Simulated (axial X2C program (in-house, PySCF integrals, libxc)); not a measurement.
Which molecule has these constants?

Calculated with an in-house relativistic program for diatomic molecules, spin-free (one-electron X2C) or two-component (2c: spin–orbit coupling with atomic mean-field Coulomb and Gaunt terms, which also bring small scalar terms), in Dyall basis sets with cores contracted in-house; open shells are unrestricted.

A two-component PBE0 calculation in a Dyall 3-zeta basis gave Re = 2.474 Å, ωe = 272.7 cm⁻¹, De = 1.87 eV, dipole magnitude 0.74 D, Ω = 0.

Problem. Which molecule is it?
A. BrF
B. IBr
C. AtBr
D. BrCl

Solution. B. The others have AtBr 2.621 Å and 216.9 cm⁻¹ (Ω = 0); BrF 1.756 Å and 696.1 cm⁻¹ (Ω = 0); BrCl 2.139 Å and 455.1 cm⁻¹ (Ω = 0).

Each entry is the lowest single determinant of a limited PBE0 search at one distance. De goes to single-determinant-based atoms at the same level (for ions the charge split of lowest energy) and is withheld (n/a) where an atom does not fit its ground term or J level. Main or longest-lived isotopes. Some light 2c atoms are not at their ground J level, so De misses part of their lowering (0.04 eV or less). The functionals have no current term, which raises determinants with orbital currents.

Time and hardware: 4 timed runs behind this (inputs of 2 atoms) took 2.6 to 14 s of wall time each, on one thread of Arm Neoverse V1 or Intel Xeon 6975P-C (Granite Rapids). The hosts were shared with other jobs, which can slow a run.
